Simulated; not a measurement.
All-electron atom: the terbium ion Tb3+ in [Xe] 4f8 (the NIST ground configuration).

All-electron calculation, Dirac Kohn-Sham, PBE, spin-unpolarised, spherical densities, finite nucleus; open shells are shared between the two j in proportion to 2j + 1; Fermi nuclear charge, rms radius 5.06 fm. Program: a radial shooting solver on a logarithmic mesh with Libxc functionals.

Energy parts (eV):
| part | energy |
|---|---|
| total | -318818.54 |
| kinetic | 348632.20 |
| electron-nucleus | -782845.66 |
| Hartree | 122367.09 |
| exchange-correlation | -6972.17 |

Orbitals (lengths in bohr, moments of r in powers of bohr):
orbital     occ.  eigenvalue (eV)   <1/r>      <r^4>  small-component weight
1s1/2          2        -51827.30   73.09  1.064e-06                5.88e-02
2s1/2          2        -8614.103   17.47  0.0001676                1.30e-02
2p1/2          2        -8188.050   17.45  0.0001034                1.31e-02
2p3/2          4        -7441.524   15.35  0.0001370                1.21e-02
3s1/2          2        -1936.307   6.377   0.006467                4.14e-03
3p1/2          2        -1750.933   6.292   0.005861                4.08e-03
3p3/2          4        -1596.836   5.760   0.007234                3.81e-03
3d3/2          4        -1277.305   5.639   0.005197                3.69e-03
3d5/2          6        -1243.692   5.507   0.005547                3.61e-03
4s1/2          2        -409.5478   2.667     0.1588                1.32e-03
4p1/2          2        -336.8522   2.560     0.1800                1.24e-03
4p3/2          4        -302.4337   2.379     0.2221                1.14e-03
4d3/2          4        -182.6325   2.160     0.3148                9.76e-04
4d5/2          6        -176.3931   2.115     0.3369                9.49e-04
4f5/2    3.42857         -34.6598   1.587      1.987                5.74e-04
4f7/2    4.57143         -33.8082   1.568      2.120                5.63e-04
5s1/2          2         -76.3625   1.026      5.272                2.84e-04
5p1/2          2         -56.1198  0.9130      8.404                2.29e-04
5p3/2          4         -51.2902  0.8517      10.61                2.05e-04

The highest occupied level is 4f7/2 at -33.808 eV. The density falls to 0.001 e/bohr^3 at r = 3.22 bohr. For comparison, the ionisation energy in NIST's Atomic Spectra Database is 39.33 eV (semi-empirical). In exact Kohn-Sham theory the highest level is minus the ionisation energy, but local and semilocal functionals leave it too shallow, through self-interaction and a potential that decays too fast; potentials with the right tail come closer. Summed over all electrons, <r^2> = 34.72 bohr^2, which gives a Langevin (diamagnetic) susceptibility term of -27.5 x 10^-6 cm^3/mol.

Run on one thread of a shared host, so times are rough (Arm Neoverse N1): 0.18 s of CPU time, 0.19 s wall, 14 iterations on 2213 mesh points.

Beside tabulated values, note that spin-unpolarised runs miss the spin-polarisation part of the exchange energy of open shells.
